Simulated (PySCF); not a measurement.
Working out the ionisation energy of Rn²⁺

Rn²⁺ [Xe] 4f14 5d10 6s2 6p4 (3P) → Rn³⁺ [Xe] 4f14 5d10 6s2 6p3 (4S). Calculation: PySCF 2.14, in aug-cc-pwCVDZ-PP with ECP60MDF (6s5p4d1f, 48 functions); a scalar-relativistic core potential. Frozen: 5s2 5p6 5d10. Energies in hartree (1 hartree = 27.21139 eV):

| part | Rn²⁺ (lower) | Rn³⁺ (upper) |
| --- | --- | --- |
| UHF | -286.445824 | -285.437419 |
| CCSD correlation | -0.070901 | -0.054736 |
| (T) | -0.000789 | -0.000473 |

Question: What does Hartree-Fock give?

Answer: (-285.437419) − (-286.445824) = 1.008405 hartree = 27.440 eV.

Question: What do CCSD and CCSD(T) give?

Answer: The CCSD correlation energies differ by 0.016165 hartree = 0.440 eV and the triples by 0.000316 hartree = 0.009 eV, so CCSD gives 27.880 eV and CCSD(T) 27.889 eV.

Reference: 29.4 ± 1 eV (semi-empirical (NIST evaluation); NIST Atomic Spectra Database, ionization energies), between the lowest levels; spin-orbit coupling is absent from the calculation.

A double-zeta basis recovers only part of the correlation energy.

What remains against the reference includes basis incompleteness, the frozen core and higher excitations.
